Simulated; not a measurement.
C₃₅H₃₆, a nanocrystal cut from cubic diamond: single points at one geometry.

```yaml
crystal:
  periodic: [false, false, false]
  atoms:
    - {symbol: C, position_ang: [-1.785128, -1.782623, -0.016827]}
    - {symbol: C, position_ang: [-1.782404, -0.014294, -1.785438]}
    - {symbol: C, position_ang: [-3.569447, 0.002446, -0.002974]}
    - {symbol: C, position_ang: [-1.785387, 0.016818, 1.782388]}
    - {symbol: C, position_ang: [-1.782659, 1.785147, 0.013758]}
    - {symbol: C, position_ang: [-0.015153, -1.783993, -1.783799]}
    - {symbol: C, position_ang: [-0.002633, -3.569452, 0.000288]}
    - {symbol: C, position_ang: [0.012632, -1.783755, 1.784023]}
    - {symbol: C, position_ang: [1.782602, -1.785178, 0.017033]}
    - {symbol: C, position_ang: [0.003079, -0.000286, -3.569479]}
    - {symbol: C, position_ang: [0.018180, 1.783752, -1.784028]}
    - {symbol: C, position_ang: [1.785426, 0.014034, -1.782373]}
    - {symbol: C, position_ang: [-0.000010, 0.000005, -0.000015]}
    - {symbol: C, position_ang: [-0.015653, 1.784042, 1.783735]}
    - {symbol: C, position_ang: [1.782377, -0.016555, 1.785373]}
    - {symbol: C, position_ang: [1.785160, 1.782634, -0.014048]}
    - {symbol: C, position_ang: [-0.002988, 0.000296, 3.569436]}
    - {symbol: C, position_ang: [0.002558, 3.569448, -0.000222]}
    - {symbol: C, position_ang: [3.569450, -0.002467, 0.003070]}
    - {symbol: C, position_ang: [-2.683757, -0.883439, -0.887476]}
    - {symbol: C, position_ang: [-0.886390, -2.683307, -0.885854]}
    - {symbol: C, position_ang: [-0.883585, -0.884810, -2.684618]}
    - {symbol: C, position_ang: [-0.903124, -0.901015, 0.901016]}
    - {symbol: C, position_ang: [-0.900334, 0.902301, -0.902582]}
    - {symbol: C, position_ang: [-2.684019, 0.887192, 0.882908]}
    - {symbol: C, position_ang: [-0.886876, 0.886100, 2.683071]}
    - {symbol: C, position_ang: [-0.884103, 2.684583, 0.884296]}
    - {symbol: C, position_ang: [0.901848, -0.902434, -0.900907]}
    - {symbol: C, position_ang: [0.882549, -2.684471, 0.886190]}
    - {symbol: C, position_ang: [0.882353, -0.885669, 2.684682]}
    - {symbol: C, position_ang: [2.682507, -0.887105, 0.887560]}
    - {symbol: C, position_ang: [0.888160, 0.884428, -2.683218]}
    - {symbol: C, position_ang: [0.887891, 2.683207, -0.884710]}
    - {symbol: C, position_ang: [2.685265, 0.883303, -0.883032]}
    - {symbol: C, position_ang: [0.901589, 0.901156, 0.902404]}
    - {symbol: H, position_ang: [-2.427198, -2.423259, 0.631170]}
    - {symbol: H, position_ang: [-2.422524, 0.634608, -2.427103]}
    - {symbol: H, position_ang: [-4.231355, -0.628920, 0.628386]}
    - {symbol: H, position_ang: [-4.229702, 0.634557, -0.635314]}
    - {symbol: H, position_ang: [-2.427450, -0.631184, 2.423023]}
    - {symbol: H, position_ang: [-2.422770, 2.426658, -0.635318]}
    - {symbol: H, position_ang: [0.633441, -2.425582, -2.424322]}
    - {symbol: H, position_ang: [-0.635584, -4.229869, 0.631627]}
    - {symbol: H, position_ang: [0.629150, -4.231226, -0.630803]}
    - {symbol: H, position_ang: [-0.636856, -2.424315, 2.424665]}
    - {symbol: H, position_ang: [2.423761, -2.426826, -0.630867]}
    - {symbol: H, position_ang: [-0.627655, 0.631850, -4.231249]}
    - {symbol: H, position_ang: [0.635046, -0.632599, -4.229898]}
    - {symbol: H, position_ang: [-0.629329, 2.425264, -2.425720]}
    - {symbol: H, position_ang: [2.426606, -0.634967, -2.422879]}
    - {symbol: H, position_ang: [0.632777, 2.424735, 2.425322]}
    - {symbol: H, position_ang: [2.423407, 0.631528, 2.426962]}
    - {symbol: H, position_ang: [2.426148, 2.423345, 0.634947]}
    - {symbol: H, position_ang: [-0.635784, -0.630951, 4.230087]}
    - {symbol: H, position_ang: [0.628744, 0.631705, 4.230951]}
    - {symbol: H, position_ang: [-0.628173, 4.231025, -0.632556]}
    - {symbol: H, position_ang: [0.634320, 4.230058, 0.632098]}
    - {symbol: H, position_ang: [4.230769, -0.634661, -0.628081]}
    - {symbol: H, position_ang: [4.230290, 0.628962, 0.635488]}
    - {symbol: H, position_ang: [-3.319403, -1.528861, -1.533785]}
    - {symbol: H, position_ang: [-1.532154, -3.318542, -1.532225]}
    - {symbol: H, position_ang: [-1.529322, -1.530273, -3.320810]}
    - {symbol: H, position_ang: [-3.319818, 1.533525, 1.528155]}
    - {symbol: H, position_ang: [-1.532790, 1.532468, 3.318154]}
    - {symbol: H, position_ang: [-1.530056, 3.320755, 1.529561]}
    - {symbol: H, position_ang: [1.527391, -3.320577, 1.532631]}
    - {symbol: H, position_ang: [1.527198, -1.531954, 3.320936]}
    - {symbol: H, position_ang: [3.317221, -1.533330, 1.533984]}
    - {symbol: H, position_ang: [1.534997, 1.529778, -3.318398]}
    - {symbol: H, position_ang: [1.534709, 3.318407, -1.530064]}
    - {symbol: H, position_ang: [3.321962, 1.528649, -1.528377]}
basis:
  gaussian: {orbitals: def2-SVP, fitting: {mean_field: def2-universal-jkfit}, initial_orbitals: start.molden}
hamiltonian: {xc: pbe0, dispersion: d4}
scf: {omitted_lower_state_checks: [starts]}
output: {orbitals: {seedname: orbitals}}
```

The file start.molden holds the orbitals of an earlier run on this structure, at another level or in another basis.

```sh
$ dft run in.yaml --threads 2 --pin off --events-out ev --progress --plain --max-ram 32768MiB --backend cuda --devices 0, --max-vram 18GiB
```

Shortened log:

```
Functional definition: PBE0
3273 factors; integrals over basis functions are off by at most 1.8e-1 eV
mean field evaluation 1: about -36819.7959 eV, gradient 1.7e1 eV
mean field evaluation 2: about -36820.3094 eV, gradient 4.4e-1 eV
mean field evaluation 4: about -36820.0698 eV, gradient 2.3e-3 eV
mean field -36820.06983233 eV, -1353.1126087983 hartree, gradient 2.2e-5 eV, S^2 0.000000; 0 other end points of the search recorded, 0 dependent functions left out
reference -36820.06988203 eV, -1353.1126106247 hartree; 123, 123 occupied and 547, 547 virtual orbitals, 3273 factors
Total energy: -36823.81652784 eV, -1353.2502973187 hartree
Checks for a lower state left out: starts
```

It took 19 s on 2 threads of AMD EPYC 7R13 on a shared host and a share (18 GiB) of an NVIDIA H100 80GB HBM3.

The first input with `hamiltonian: {xc: lda}`, `output: {forces: true, orbitals: {seedname: orbitals}}` (abridged; 17 s):

```
Functional definition: SPW92
mean field -36526.44963861 eV, -1342.3222657020 hartree, gradient 7.3e-5 eV, S^2 0.000000
Total energy: -36526.44969971 eV, -1342.3222679474 hartree
Atom 0 force     0.335885     0.334748    -0.294178 eV/Å
Atom 1 force     0.335017    -0.294399     0.335786 eV/Å
Atom 2 force     0.636066    -0.000455     0.000235 eV/Å
Atom 3 force     0.336159     0.294145    -0.335154 eV/Å
Atom 4 force     0.334928    -0.335326     0.294758 eV/Å
Atom 5 force    -0.294325     0.335271     0.334710 eV/Å
Atom 6 force     0.000774     0.635602    -0.000277 eV/Å
Atom 7 force     0.294868     0.334894    -0.334806 eV/Å
Atom 8 force    -0.335540     0.335298     0.294336 eV/Å
Atom 9 force    -0.000673     0.000255     0.635840 eV/Å
Atom 10 force     0.293834    -0.335320     0.335555 eV/Å
Atom 11 force    -0.335536     0.294537     0.334813 eV/Å
Atom 12 force     0.000151    -0.000072    -0.000081 eV/Å
Atom 13 force    -0.294460    -0.335078    -0.335502 eV/Å
Atom 14 force    -0.335574    -0.294251    -0.335400 eV/Å
Atom 15 force    -0.335424    -0.334786    -0.294749 eV/Å
Atom 16 force     0.000525    -0.000015    -0.635704 eV/Å
Atom 17 force    -0.000691    -0.635675    -0.000411 eV/Å
Atom 18 force    -0.635971     0.000168    -0.000786 eV/Å
Atom 19 force     0.320136     0.301563     0.301796 eV/Å
Atom 20 force     0.301037     0.320367     0.301930 eV/Å
Atom 21 force     0.301098     0.300867     0.321123 eV/Å
Atom 22 force     0.008427     0.008950    -0.008745 eV/Å
Atom 23 force     0.008598    -0.009063     0.008899 eV/Å
Atom 24 force     0.320634    -0.301413    -0.300991 eV/Å
Atom 25 force     0.301412    -0.301860    -0.320530 eV/Å
Atom 26 force     0.301259    -0.321121    -0.301000 eV/Å
Atom 27 force    -0.008556     0.009167     0.008730 eV/Å
Atom 28 force    -0.300424     0.321091    -0.301679 eV/Å
Atom 29 force    -0.300847     0.301489    -0.320998 eV/Å
Atom 30 force    -0.319922     0.301736    -0.301655 eV/Å
Atom 31 force    -0.301838    -0.300970     0.320611 eV/Å
Atom 32 force    -0.301865    -0.320529     0.301295 eV/Å
Atom 33 force    -0.320980    -0.301175     0.301151 eV/Å
Atom 34 force    -0.008316    -0.008754    -0.008777 eV/Å
Atom 35 force    -0.057356    -0.057036     0.090348 eV/Å
Atom 36 force    -0.057024     0.090492    -0.057316 eV/Å
Atom 37 force    -0.027804    -0.065388     0.065340 eV/Å
Atom 38 force    -0.027413     0.065653    -0.065445 eV/Å
Atom 39 force    -0.057383    -0.090371     0.057036 eV/Å
Atom 40 force    -0.056928     0.057097    -0.090398 eV/Å
Atom 41 force     0.090361    -0.057199    -0.056905 eV/Å
Atom 42 force    -0.065307    -0.027569     0.065465 eV/Å
Atom 43 force     0.065490    -0.027361    -0.065403 eV/Å
Atom 44 force    -0.090546    -0.057108     0.056908 eV/Å
Atom 45 force     0.057242    -0.057001    -0.090382 eV/Å
Atom 46 force    -0.065391     0.065605    -0.027501 eV/Å
Atom 47 force     0.065405    -0.065625    -0.027567 eV/Å
Atom 48 force    -0.090235     0.057156    -0.057242 eV/Å
Atom 49 force     0.057224    -0.090490    -0.057141 eV/Å
Atom 50 force     0.090250     0.056999     0.057117 eV/Å
Atom 51 force     0.057154     0.090414     0.057167 eV/Å
Atom 52 force     0.057110     0.057042     0.090475 eV/Å
Atom 53 force    -0.065403    -0.065478     0.027480 eV/Å
Atom 54 force     0.065367     0.065376     0.027672 eV/Å
Atom 55 force    -0.065542     0.027631    -0.065590 eV/Å
Atom 56 force     0.065467     0.027536     0.065529 eV/Å
Atom 57 force     0.027478    -0.065567    -0.065314 eV/Å
Atom 58 force     0.027669     0.065355     0.065334 eV/Å
Atom 59 force    -0.031009    -0.068008    -0.067981 eV/Å
Atom 60 force    -0.067848    -0.031286    -0.067876 eV/Å
Atom 61 force    -0.067899    -0.067726    -0.031221 eV/Å
Atom 62 force    -0.031188     0.067987     0.067878 eV/Å
Atom 63 force    -0.067929     0.067883     0.031245 eV/Å
Atom 64 force    -0.067835     0.031298     0.067749 eV/Å
Atom 65 force     0.067747    -0.031227     0.067873 eV/Å
Atom 66 force     0.067835    -0.067856     0.031417 eV/Å
Atom 67 force     0.030968    -0.067972     0.067965 eV/Å
Atom 68 force     0.068024     0.067847    -0.031163 eV/Å
Atom 69 force     0.068035     0.031087    -0.067744 eV/Å
Atom 70 force     0.031351     0.067920    -0.067955 eV/Å
Dipole moment:    -0.000005     0.000002    -0.000015 e Å
Checks for a lower state left out: starts
```

The first input with `gaussian: {orbitals: STO-3G}`, `hamiltonian: {xc: hf}` (abridged; 17 s):

```
Functional definition: HF
mean field -36214.56796481 eV, -1330.8608255910 hartree, gradient 5.8e-6 eV, S^2 0.000000
Total energy: -36214.56796481 eV, -1330.8608255910 hartree
Checks for a lower state left out: starts
```

Geometry: PBE-D4/def2-SVP.

Single mean-field runs in def2-SVP are fitted with def2-universal-jkfit.
